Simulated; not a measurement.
Hs3+, configuration [Rn] 5f14 6d4 7s1 (the NIST ground configuration).

Calculated with a radial shooting solver on a logarithmic mesh with Libxc functionals: Dirac Kohn-Sham, PBE, spin-unpolarised, spherical densities, finite nucleus; open shells fill j = l - 1/2 first; Fermi nuclear charge, rms radius 5.97 fm (estimated from 0.836 A^(1/3) + 0.57 fm).

Energy parts (Ry):
total: -85718.6642
kinetic: 117686.4856
electron-nucleus: -232833.0187
Hartree: 30731.4385
exchange-correlation: -1303.5696

Orbitals (lengths in bohr, moments of r in powers of bohr):
orbital  occ.  eigenvalue (Ry)      <r^2>  small-component weight
1s1/2       2        -12752.29  0.0001601                1.88e-01
2s1/2       2        -2546.942   0.002289                4.59e-02
2p1/2       2        -2477.206   0.001497                4.64e-02
2p3/2       4        -1828.072   0.002647                3.59e-02
3s1/2       2        -676.4722    0.01503                1.61e-02
3p1/2       2        -642.7564    0.01319                1.61e-02
3p3/2       4        -487.1454    0.01917                1.30e-02
3d3/2       4        -434.2391    0.01409                1.29e-02
3d5/2       6        -406.4361    0.01562                1.22e-02
4s1/2       2        -190.3139    0.06781                6.19e-03
4p1/2       2        -174.0372    0.06607                6.11e-03
4p3/2       4        -130.3742    0.09053                4.91e-03
4d3/2       4        -104.9388    0.08657                4.69e-03
4d5/2       6        -97.61715    0.09368                4.43e-03
4f5/2       6        -64.16002    0.08149                4.08e-03
4f7/2       8        -62.04040    0.08465                3.97e-03
5s1/2       2        -48.80643     0.2669                2.28e-03
5p1/2       2        -41.70441     0.2790                2.17e-03
5p3/2       4        -29.60916     0.3808                1.69e-03
5d3/2       4        -19.24673     0.4395                1.46e-03
5d5/2       6        -17.50080     0.4776                1.36e-03
6s1/2       2         -9.88347      1.176                6.24e-04
6p1/2       2         -7.49046      1.378                5.34e-04
5f5/2       6         -5.55545     0.7364                9.13e-04
5f7/2       8         -5.22491     0.7756                8.74e-04
6p3/2       4         -5.22454      2.031                3.63e-04
6d3/2       4         -2.56405      3.545                2.04e-04
7s1/2       1         -2.42485      6.376                1.19e-04
6d5/2       0         -2.38320      3.952                1.82e-04

The highest occupied level is 7s1/2 at -32.992 eV. The density falls to 0.001 e/bohr^3 at r = 3.76 bohr. The electron density at the nucleus is 2.46e+07 e/bohr^3. For comparison, the ionisation energy in NIST's Atomic Spectra Database is 37.7 eV (semi-empirical). In exact Kohn-Sham theory the highest level is minus the ionisation energy, but local and semilocal functionals leave it too shallow, through self-interaction and a potential that decays too fast; potentials with the right tail come closer. Summed over all electrons, <r^2> = 54.65 bohr^2, which gives a Langevin (diamagnetic) susceptibility term of -43.3 x 10^-6 cm^3/mol.

Beside tabulated values, note that spin-unpolarised runs miss the spin-polarisation part of the exchange energy of open shells.

The calculation behind this took 0.23 s of wall time on one thread (processor not recorded).
